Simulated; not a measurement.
System: C$_{4}$H$_{2}$FS, charge -1, multiplicity 1. It need not be the lowest isomer of its formula. Whether it binds its extra electron was not tested at this geometry. 
Structure (B3LYP-D3(BJ)/def2-TZVP minimum search):
SMILES: Fc1[c-]scc1
```xyz
8

F     -2.0916    -0.9293     0.5170
C     -0.8586    -0.3541     0.2033
C     -0.7454     0.9354    -0.2295
S      0.9588     1.1192    -0.4634
C      1.4330    -0.4892     0.0135
C      0.2969    -1.1744     0.3533
H      2.4535    -0.8466     0.0261
H      0.2738    -2.2042     0.6920
```
Charge -1, spin multiplicity 1.

Basis-set convergence of Hartree-Fock and CCSD correlation energies (hartree) with the program. Cores are frozen in the correlated levels unless marked. No spin-orbit coupling. Non-relativistic.

| basis | functions | E(HF) | E(corr, CCSD) |
|---|---|---|---|
| aug-cc-pV(D+d)Z | 165 | -649.57807 | -0.92044 |
| aug-cc-pV(T+d)Z | 331 | -649.65024 | -1.09767 |
| aug-cc-pV(Q+d)Z | 581 | -649.66893 | -1.15489 |

Extrapolating the two largest sets (X = 3 and 4) as X^-3: E(corr) = (64·(-1.15489) - 27·(-1.09767))/37 = -1.1966 Eh, an estimate of the basis-set limit. The largest set recovers 96.5 % of it, the smallest 76.9 %.
